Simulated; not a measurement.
Consider the cleavage of the B–Al bond: `[BH2][Al]([CH3])[CH2]C` + `C#C[SiH2]O` → `BO[SiH2]C#C` + `C[CH2][AlH][CH3]`.

Isolated molecules relaxed with PBE0-D4/def2-TZVP; ΔE leaves out vibrations. CBS: MP2 limit from def2 TZ/QZ plus the TZ coupled-cluster correction, frozen cores. DFT in def2-TZVPP. B3LYP here is the variant with VWN-RPA as its local correlation; programs differ in this. Each species was taken in one conformer, which may not be the lowest.

`[BH2][Al]([CH3])[CH2]C`:

```xyz
15

B     0.253    1.332    1.883
Al   -0.034    0.676   -0.120
C    -0.210    1.976   -1.582
C    -0.104   -1.247   -0.546
C     0.092   -2.229    0.608
H    -0.652    1.535    2.648
H     1.336    1.536    2.362
H    -0.607    1.526   -2.496
H    -0.850    2.822   -1.314
H     0.772    2.398   -1.829
H    -1.068   -1.431   -1.041
H     0.641   -1.432   -1.333
H    -0.667   -2.094    1.385
H     0.036   -3.273    0.284
H     1.064   -2.096    1.091
```

`C#C[SiH2]O`:

```xyz
8

C     0.962    1.671   -0.976
C     0.576    0.662   -0.438
Si   -0.016   -0.854    0.396
O    -1.653   -0.966    0.336
H     1.306    2.559   -1.454
H     0.486   -0.806    1.792
H     0.503   -2.046   -0.305
H    -2.165   -0.220    0.650
```

`BO[SiH2]C#C`:

Cartesian coordinates in Å:
```
B -1.624 0.343 1.468
O -0.978 -0.465 0.604
Si -0.273 -0.166 -0.861
C 1.533 -0.289 -0.681
C 2.733 -0.361 -0.586
H -1.780 1.507 1.202
H -2.032 -0.134 2.488
H -0.744 -1.201 -1.805
H -0.629 1.194 -1.329
H 3.794 -0.427 -0.498
```

`C[CH2][AlH][CH3]`:

Z-matrix (Å, degrees):
```
C
C 1 1.528
H 1 1.094 2 111.7
H 1 1.094 2 111.7 3 119.3
H 1 1.094 2 112.4 3 -120.4
Al 2 1.962 1 116.9 3 -59.7
H 2 1.099 1 110.3 3 63.3
H 2 1.099 1 110.3 3 177.4
C 6 1.955 2 122.5 1 -0.1
H 6 1.596 2 118.5 1 179.9
H 9 1.096 6 110.7 2 -120.6
H 9 1.096 6 110.8 2 122.2
H 9 1.093 6 113.4 2 0.7
```

| level | ΔE (kJ/mol) | difference from CCSD(T)/CBS |
| --- | --- | --- |
| PBE-D4 | -161.2 | 7.1 |
| r2SCAN-D4 | -169.6 | -1.3 |
| PBE0-D4 | -163.4 | 4.9 |
| B3LYP-D4 | -175.1 | -6.8 |
| ωB97X-V | -169.9 | -1.6 |
| ωB97M-V | -174.3 | -6.0 |
| B2PLYP | -175.9 | -7.6 |
| PBE | -160.4 | 7.9 |
| r2SCAN | -169.5 | -1.2 |
| PBE0 | -162.8 | 5.5 |
| B3LYP | -173.7 | -5.4 |
| HF/def2-TZVPP | -180.3 | -12.0 |
| MP2/def2-TZVPP | -176.2 | -7.9 |
| SCS-MP2/def2-TZVPP | -176.3 | -8.0 |
| CCSD/def2-TZVPP | -169.2 | -0.9 |
| CCSD(T)/def2-TZVPP | -169.3 | -1.0 |
| HF/def2-QZVPP | -181.6 | -13.3 |
| MP2/def2-QZVPP | -176.1 | -7.8 |
| SCS-MP2/def2-QZVPP | -176.1 | -7.8 |
| HF/CBS(def2) | -181.8 | -13.5 |
| MP2/CBS(def2) | -175.2 | -6.9 |
| CCSD/CBS(def2) | -168.3 | 0.0 |
| CCSD(T)/CBS | -168.3 | 0 |

Largest T1 diagnostic among the species: 0.014.

In def2-TZVPP, CCSD(T) changes the Hartree–Fock value by +11.0 kJ/mol (the triples alone add −0.0 kJ/mol) and MP2 changes it by +4.1 kJ/mol.

CCSD(T)/CBS has its own doubt, a few kJ/mol and more with outer-core shells, so smaller differences from it don't rank the levels.

Wall-clock times of runs on species here (8 to 15 atoms): PBE-D4/def2-TZVPP single point (4 runs), 2 to 3.3 s each; B3LYP-D4/def2-TZVPP single point (4 runs), 3.2 to 6.5 s each; B97M-V/def2-TZVPP single point (3 runs), 5.5 to 8.5 s each; wB97M-V/def2-TZVPP single point (4 runs), 7.5 to 16 s each; PBE0-D4/def2-TZVP relaxation (4 runs), 22 to 60 s each; CCSD(T)/def2-TZVPP single point (4 runs), 51 s to 16 min each. They ran on 2 to 4 threads of various Arm Neoverse and Intel Xeon processors. The hosts were shared, and the program was a development build.
